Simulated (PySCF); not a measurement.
Predicted microwave data (PBE0/pcSseg-1 in PySCF (dipole) on a GFN2-xTB geometry, gas phase) for one isomer of C5H16N2Si:

* Rotational constants: A = 1608, B = 1379, C = 858.8 MHz
* Dipole components: |μa| = 1.04 D, |μb| = 0.69 D, |μc| = 0.81 D
* Inertial defect: -92.32 u·Å²
* κ: 0.39

Task: Which structure is it? (One computed conformer of each.)
A. `[CH3:1][CH2:2][CH2:3][CH2:4][NH:5][N:6]([CH3:7])[SiH3:8]` with C1–C2–C3–C4 -179°, C2–C3–C4–N5 62°, C3–C4–N5–N6 -175°, C4–N5–N6–C7 93°
B. `[CH3:1][CH2:2][CH2:3][N:4]([CH2:5][CH3:6])[NH:7][SiH3:8]` with C1–C2–C3–N4 -59°, C2–C3–N4–C5 159°, C3–N4–C5–C6 62°, C3–N4–N7–Si8 113°
C. `[CH3:1][CH2:2][N:3]([CH2:4][CH3:5])[N:6]([CH3:7])[SiH3:8]` with C1–C2–N3–C4 -172°, C2–N3–C4–C5 173°, C2–N3–N6–C7 -112°
D. `[CH3:1][CH2:2][N:3]([NH:4][SiH3:5])[CH:6]([CH3:7])[CH3:8]` with C1–C2–N3–N4 -70°, C2–N3–N4–Si5 138°, C2–N3–C6–C7 -74°
E. `[CH3:1][CH2:2][CH2:3][N:4]([CH3:5])[N:6]([CH3:7])[SiH3:8]` with C1–C2–C3–N4 -177°, C2–C3–N4–C5 174°, C3–N4–N6–C7 -71°

Result: B. It is CCCN(CC)N[SiH3], an asymmetric top, point group C1. The candidates at the same level (rigid rotor, commonest isotopes):

```tsv
SMILES	A (MHz)	B (MHz)	C (MHz)	μa (D)	μb (D)	μc (D)	Δ (u·Å²)	point group	rotor
CCCCNN(C)[SiH3]	3973	654.3	595.6	0.25	0.39	0.38	-51.10	C1	near-prolate asymmetric top
CCCN(C)N(C)[SiH3]	2208	1026	892.8	0.35	0.99	0.81	-155.35	C1	asymmetric top
CCN(CC)N(C)[SiH3]	1649	1490	1116	0.08	0.50	0.10	-192.79	C1	asymmetric top
CCCN(CC)N[SiH3]	1608	1379	858.8	1.04	0.69	0.81	-92.32	C1	asymmetric top
CCN(N[SiH3])C(C)C	1825	1214	916.3	1.19	0.32	0.91	-141.69	C1	asymmetric top
```

`CCCCNN(C)[SiH3]` has A 147 % too high; `CCN(N[SiH3])C(C)C` has A 14 % too high; `CCCN(C)N(C)[SiH3]` has A 37 % too high; `CCN(CC)N(C)[SiH3]` has C 30 % too high. No structure here is proved a minimum.

Cost: 5 timed runs behind this (PBE0/pcSseg-1 NMR shielding; inputs of 24 atoms) took 44 s to 2.9 min of wall time each (median 65 s), on one thread of Arm Neoverse V1 or Intel Xeon Platinum 8488C (where recorded). Some hosts were shared, so the times are rough.
